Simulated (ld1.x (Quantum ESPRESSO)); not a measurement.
Building the ultrasoft potential for Rh (BLYP, scalar-relativistic).

ld1.x (Quantum ESPRESSO) 7.5 input, shortened:

```
&input
   title='Rh', zed=45., rel=1, dft='BLYP', iswitch=3,
   config='[Kr] 4d8 5s1 5p0'
 /
 &inputp
   pseudotype=3, tm=.true., lloc=-1, rcloc=1.35,
   nlcc=.false.,
   which_augfun='PSQ', rmatch_augfun=1.20
 /
6
4S  1  0   2.00   0.00  1.40  1.70  0.0
5S  2  0   1.00   0.00  1.40  1.70  0.0
4P  2  1   6.00   0.00  1.65  1.90  0.0
5P  3  1   0.00   0.00  1.65  1.90  0.0
4D  3  2   8.00   0.00  1.55  1.90  0.0
4D  3  2   0.00   1.55  1.55  1.90  0.0
 &test
   configts(1)='4s2 4p6 4d8 5s1 5p0'
 /
```

All-electron outer shells of the reference configuration (BLYP, scalar-relativistic, ld1.x):

| shell | level (eV) | outermost node (bohr) | outermost maximum (bohr) |
| --- | --- | --- | --- |
| 3p | -482.76 | 0.15 | 0.34 |
| 3d | -300.60 | – | 0.29 |
| 4s | -82.40 | 0.47 | 0.88 |
| 4p | -50.30 | 0.47 | 0.94 |
| 4d | -5.83 | 0.46 | 1.14 |
| 5s | -4.32 | 1.19 | 2.63 |
| 5p | -0.87 | 1.35 | 3.93 |

(1) Does the generator finish with these settings?

## Answers

(1) No. ld1.x (Quantum ESPRESSO) 7.5 stopped with "chargeps: negative rho": the spherical valence density built from the smooth waves and the augmentation charge turned negative at some radius.

Timing: the run behind this lasted 0.12 s of wall time on one thread (processor not recorded).
